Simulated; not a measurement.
Polarisabilities and homonuclear dispersion coefficients (atomic units). Code: a radial shooting solver on a logarithmic mesh with Libxc functionals. Model: scalar-relativistic Kohn-Sham, LDA (Slater exchange, Perdew-Wang correlation), spin-unpolarised, spherical densities, finite nucleus; Fermi nuclear charge, rms radius of each element as measured or else 0.836 A^(1/3) + 0.57 fm. Response by self-consistent Sternheimer equations with the Hartree and adiabatic LDA kernel, the relativistic mass of each level held fixed and spin-orbit coupling left out. For heavy and open-shell atoms this level of theory can miss by tens of per cent. "Uncoupled" leaves out the induced potential. Quadrupole and octupole values are given only where no p, d or f shell is open.

| species | configuration | alpha1 (bohr^3) | alpha1, uncoupled | alpha2 (bohr^5) | alpha3 (bohr^7) | C6 | C8 | recommended alpha1 |
|---|---|---|---|---|---|---|---|---|
| Yb3+ | [Xe] 4f13 | 4.672 | 9.421 | - | - | 23.38 | - | - |
| Bk2+ | [Rn] 5f9 | 12.40 | 32.21 | - | - | 87.18 | - | - |
| Cl | [Ne] 3s2 3p5 | 15.87 | 23.81 | - | - | 101.1 | - | 14.6 +/- 0.1 |
| Bh+ | [Rn] 5f14 6d4 7s2 | 31.46 | 61.80 | - | - | 340.8 | - | - |
| Ne | [Ne] | 3.057 | 3.490 | 9.689 | 65.38 | 7.409 | 114.9 | 2.6611 +/- 3e-05 |
| Rf | [Rn] 5f14 6d2 7s2 | 107.7 | 223.8 | - | - | 1271 | - | 112 +/- 10 |
| Co | [Ar] 3d7 4s2 | 48.27 | 88.41 | - | - | 397.4 | - | 55 +/- 4 |

Recommended values: Schwerdtfeger and Nagle, table of static dipole polarisabilities (2023 update), measured or computed.

Beside tabulated values, note that spin-unpolarised runs miss the spin-polarisation part of the exchange energy of open shells.

Timing: 7 timed runs behind this took 0.19 to 1.4 s of wall time each (median 0.8 s), on one thread (processor not recorded).
